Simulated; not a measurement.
# Ligand exchange: CuBr + C2H7NSi → CuNH2 + C2H5BrSi

Species: CuBr (copper(i) bromide), singlet; C2H7NSi `C=C[SiH2]N`, singlet; CuNH2 `[NH2][Cu]`, singlet; C2H5BrSi `C=C[SiH2]Br`, singlet. The partners trade Br for NH2: Cu–Br and Si–NH2 bonds give way to Cu–NH2 and Si–Br.

Shapes, held fixed at every level: PBE0-D4/def2-TZVP. Flexible molecules stand in one conformer, not always the lowest. Programs: an electronic-structure code. The zero-point and thermal change to 298 K, harmonic and unscaled (PBE0-D4/def2-TZVP), is -3.2 kJ/mol.

```json
{"level": "HF/def2-SVP", "kind": "Hartree–Fock", "ΔH(298 K) (kJ/mol)": "+200.0", "core time (sum over the molecules)": "–"}
{"level": "HF/def2-TZVPP", "kind": "Hartree–Fock", "ΔH(298 K) (kJ/mol)": "+190.0", "core time (sum over the molecules)": "–"}
{"level": "PBE-D4/def2-TZVPP", "kind": "GGA", "ΔH(298 K) (kJ/mol)": "+89.4", "core time (sum over the molecules)": "32 s"}
{"level": "BHLYP-D4/def2-TZVPP", "kind": "global hybrid", "ΔH(298 K) (kJ/mol)": "+146.8", "core time (sum over the molecules)": "40 s"}
{"level": "PBE0-D4/def2-TZVPP", "kind": "global hybrid", "ΔH(298 K) (kJ/mol)": "+118.8", "core time (sum over the molecules)": "37 s"}
{"level": "wB97X-V/def2-TZVPP", "kind": "range-separated hybrid", "ΔH(298 K) (kJ/mol)": "+126.9", "core time (sum over the molecules)": "98 s"}
{"level": "wB97M-V/def2-TZVPP", "kind": "range-separated hybrid", "ΔH(298 K) (kJ/mol)": "+125.6", "core time (sum over the molecules)": "2.5 min"}
```

wB97M-V/def2-TZVPP gives ΔH(298 K) = +125.6 kJ/mol; the levels span +89.4 to +200.0. The median of the levels is +126.9. No measured value is set beside it here. Relativity is left out for Br unless named. Core time is wall time times threads, on shared x86 and Arm servers, and rough.

Time and hardware: 32 timed runs behind this (inputs of 2 to 11 atoms) took 1.3 s to 5.3 min of wall time each (median 5.3 s), on 2 to 4 threads of AMD EPYC 7R13 or Intel Xeon at 2.6 GHz (where recorded). Among them: PBE-D4/def2-TZVPP single point (4 runs), 1.4 to 6 s each; BHLYP-D4/def2-TZVPP single point (4 runs), 1.5 to 7 s each; wB97X-V/def2-TZVPP single point (4 runs), 3.6 to 18 s each; PBE0-D4/def2-TZVP vibrational analysis (4 runs), 13 s to 5.3 min each. This isn't a like-for-like benchmark. Some hosts were shared, so the times are rough. The program was a development build.
